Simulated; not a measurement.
Reactions of ILi, SMILES `[Li][I]`.

Program: an electronic-structure code. Geometries: PBE0-D4/def2-TZVP. ΔE: electronic, gas phase. CBS: MP2 limit from def2 TZ/QZ plus the TZ coupled-cluster correction, frozen cores. This one scheme is used for every species, atoms too. DFT in def2-TZVPP. No spin–orbit coupling; open shells (•) take unrestricted orbitals. Spin–orbit coupling would lower the free atoms: strongly for I. Elements past krypton have def2 core potentials. Bonds to I, Li are less sure, by a few kJ/mol each and by 10 to 20 or more in all where they break to atoms, as the def2 sets lack core-valence functions. Each species was taken in one conformer, which may not be the lowest.

```
                                                 reaction  B2PLYP (kJ/mol)  CCSD(T)/def2-SVP (kJ/mol)  CCSD(T)/CBS(def2) (kJ/mol)
              `[Li][I]` + `[Li][OH]` → `[Li][O][Li]` + HI              187                        180                         203
                      `[Li][I]` + CH₃OH → `[Li][O]C` + HI              114                        106                         123
                        `[Li][I]` + H₂O → `[Li][OH]` + HI              116                        121                         126
                            `[Li][I]` + H₂ → `[LiH]` + HI              249                        243                         255
`[Li][I]` + `FB(F)c1ccccc1` → `[Li][c]1ccccc1` + `FB(F)I`              262                        269                         263
                         `[Li][I]` + H–F → `[Li][F]` + HI               46                         51                          56
                      `[Li][I]` + CH₃SH → `[Li][S]C` + HI              125                        133                         125
                                     `[Li][I]` → I• + Li•              358                        330                         383
```

Largest T1 diagnostic: 0.021, for `[Li][O][Li]`.

Wall-clock times of runs on species here (2 to 14 atoms): CCSD(T)/def2-SVP single point (16 runs), 0.1 to 7.5 s each on 2 to 4 threads, plus one NVIDIA H100 GPU for one of the runs; PBE0-D4/def2-TZVP vibrational analysis (16 runs), 0.15 s to 2.7 min each on 2 to 4 threads, plus one NVIDIA H100 GPU for one of the runs. They ran on AMD EPYC 7R13 or Intel Xeon 6975P-C (where recorded). Some hosts and some GPUs were shared with other jobs. The program was a development build.
